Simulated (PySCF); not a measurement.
The aim was a calculation of H$_{3}$O$_{4}$P, charge +1, doublet, geometry from GFN2-xTB (a state made from the parent by changing its charge; the spin is typed, not shown lowest) with HF/pcseg-1 in PySCF.

Input for PySCF:
```python
from pyscf import gto, scf

mol = gto.M(
    atom='''
0     0.55814578   -0.02700623    1.43186500
P     0.03629486   -0.00440255   -0.02789199
O     1.18785255   -0.00996857   -1.02294257
O    -0.88842197   -1.23250661   -0.22887002
O    -0.81945203    1.27794622   -0.21975107
H     1.07106634    0.70716323    1.78789820
H    -0.58327182   -2.12471889   -0.03059803
H    -1.33721196    1.41587556   -1.02133093
''',
    basis='pcseg-1',
    charge=1,
    spin=1,
    verbose=4,
)

mf = scf.UHF(mol)
mf.kernel()
```

The log (banner, timings and long lists left out):

```
Traceback (most recent call last):
  File "site-packages/pyscf/gto/basis/__init__.py", line 718, in load
  File "site-packages/pyscf/gto/basis/parse_nwchem.py", line 102, in load
pyscf.lib.exceptions.BasisNotFoundError: Basis set not found for X

During handling of the above exception, another exception occurred:

Traceback (most recent call last):
  File "site-packages/pyscf/gto/basis/__init__.py", line 737, in load
  File "site-packages/basis_set_exchange/api.py", line 235, in get_basis
  File "site-packages/basis_set_exchange/misc.py", line 226, in expand_elements
  File "site-packages/basis_set_exchange/misc.py", line 43, in _Z_from_str
  File "site-packages/basis_set_exchange/lut.py", line 241, in element_Z_from_sym
  File "site-packages/basis_set_exchange/lut.py", line 171, in element_data_from_sym
KeyError: "No element data for symbol 'X'"

During handling of the above exception, another exception occurred:

Traceback (most recent call last):
  File "input.py", line 3, in <module>
  File "site-packages/pyscf/gto/mole.py", line 119, in M
  File "site-packages/pyscf/gto/mole.py", line 2563, in build
  File "site-packages/pyscf/gto/mole.py", line 458, in format_basis
  File "site-packages/pyscf/gto/mole.py", line 493, in converter
  File "site-packages/pyscf/gto/mole.py", line 486, in load
  File "site-packages/pyscf/gto/basis/__init__.py", line 740, in load
pyscf.lib.exceptions.BasisNotFoundError: Basis set not found for X in pcseg-1
```

Problem. What went wrong, and how is it mended?

Solution. The element symbol of atom 1 was typed as 0. The program stops before any SCF cycle: `pyscf.lib.exceptions.BasisNotFoundError: Basis set not found for X in pcseg-1`. Mend: type O.
```diff
     atom='''
-0     0.55814578   -0.02700623    1.43186500
+O     0.55814578   -0.02700623    1.43186500
```
The mended run converges to -641.58665 Eh.
